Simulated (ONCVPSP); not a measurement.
Which change was made? (No, ONCV)

- Element: nobelium
- Generator: ONCVPSP 4.0.1
- Type: optimised norm-conserving Vanderbilt (ONCV)
- Functional: PBE
- Relativity: scalar-relativistic
- Frozen core: [Rn]
- Valence charge: 16
- Reference configuration: 5f14 7s2
- Partial waves: 7s: rc 3.35 bohr, ncon 3, nbas 7, qcut 2.5 1/bohr, 2 projectors, debl 3.2 Ha; p scattering state at 0.1 Ha: rc 3.05 bohr, ncon 4, nbas 8, qcut 2.9 1/bohr, 1 projector; d scattering state at 0.28 Ha: rc 3.45 bohr, ncon 3, nbas 8, qcut 3 1/bohr, 2 projectors, debl 1.8 Ha; 5f: rc 1.40 bohr, ncon 4, nbas 9, qcut 10.4 1/bohr, 2 projectors, debl 3.3 Ha
- Local potential: polynomial inside 1.25 bohr (lpopt 5, dvloc0 6 Ha)
- Core correction: Teter function, fcfact 3.25, rcfact 1.2

In the d channel the program set the typed energies aside and used -0.009, 1.791 Ha.

Cutoffs, loose and tight: the cutoffs (Ha) at which the residual kinetic energy of the hardest occupied pseudo-wave falls to 1 and 0.1 mHa per electron. They do not see the model core or the augmentation charge, which bear on the density cutoff. Test errors are all-electron minus pseudo excitation energies from the reference, over the configurations 5f14 7s1; 5f14 7s0; 5f13 7s0; 5f14 7s1.5; variants that change the core or the reference have their own tests.

The base gives: outcome: generated, projector energies reset by the program; cutoff, loose: 52 Ha; cutoff, tight: 124 Ha; bound ghosts: s, p; GHOST(+) flags above zero: s, d; largest test error (meV): -574.

(1) After one change the result is: outcome: generated, projector energies reset by the program; cutoff, loose: 68 Ha; cutoff, tight: 77 Ha; bound ghosts: s, p; GHOST(+) flags above zero: s, d; largest test error (meV): -582. Which change was it?
A. f: qcut 13.7
B. f: qcut 9.3
C. f: qcut 6.7

Answers

(1) A. The others give: f: qcut 9.3 → outcome: generated, projector energies reset by the program; cutoff, loose: 116 Ha; cutoff, tight: 181 Ha; bound ghosts: s, p; GHOST(+) flags above zero: s, d; largest test error (meV): -569 | f: qcut 6.7 → outcome: generated, projector energies reset by the program; cutoff, loose: 193 Ha; cutoff, tight: 280 Ha; bound ghosts: s, p; GHOST(+) flags above zero: s, d; largest test error (meV): -550.

Run times: 4 timed runs behind this took 6.3 to 6.5 s of wall time each, on one thread (processor not recorded).
